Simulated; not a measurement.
Results of a calculation; reference values are marked as such.
Question: The table gives one normalised radial function P(r) = r R(r) of Lr2+ in [Rn] 5f14 7s1 (r in bohr). Code: a radial shooting solver on a logarithmic mesh with Libxc functionals. Model: non-relativistic Kohn-Sham, LDA (Slater exchange, Perdew-Wang correlation), spin-polarised, spherical densities, point nucleus; open shells are filled with parallel spins first (spin-orbit coupling, left out, can overturn this in heavy ions); relativity is left out, which matters for an element this heavy.

r,P
0.001259,0.0000
0.001477,0.0000
0.001733,0.0000
0.002034,0.0000
0.002387,0.0000
0.002801,0.0000
0.003287,0.0000
0.003857,0.0000
0.004527,0.0000
0.005312,0.0000
0.006184,0.0000
0.007257,0.0001
0.008516,0.0001
0.009994,0.0002
0.01173,0.0004
0.01376,0.0008
0.01615,0.0014
0.01895,0.0025
0.02224,0.0044
0.0261,0.0077
0.03063,0.0130
0.03566,0.0213
0.04185,0.0349
0.04911,0.0560
0.05763,0.0876
0.06762,0.1328
0.07936,0.1946
0.09313,0.2738
0.1093,0.3680
0.1282,0.4685
0.1505,0.5591
0.1752,0.6147
0.2056,0.6145
0.2413,0.5293
0.2831,0.3455
0.3323,0.0700
0.3899,-0.2660
0.4576,-0.6095
0.537,-0.8990
0.6302,-1.0841
0.7395,-1.1426
0.8678,-1.0853
1.01,-0.9535
1.186,-0.7721
1.391,-0.5821
1.633,-0.4093
1.916,-0.2675
2.248,-0.1613
2.639,-0.0887
3.096,-0.0439
3.634,-0.0192
4.264,-0.0073
4.964,-0.0025
5.825,-0.0006
6.836,-0.0001
8.022,0.0000
9.414,0.0000
11.05,0.0000

Which n and l does it have? It may be an empty orbital.

Answer: n = 5, l = 3: the number of nodes gives n - l - 1 = 1, the rise at small r (about r^(l+1)) gives l, and the extent must fit the shell. The curve is that of 5f down; the table hardly tells the two spins apart. 5f down: eigenvalue -39.118 eV, 1 radial node at r = 0.344 bohr, <r> = 0.920 bohr, 90 % of the charge inside 1.44 bohr.

The run behind this took 0.75 s of wall time on one thread (processor not recorded).
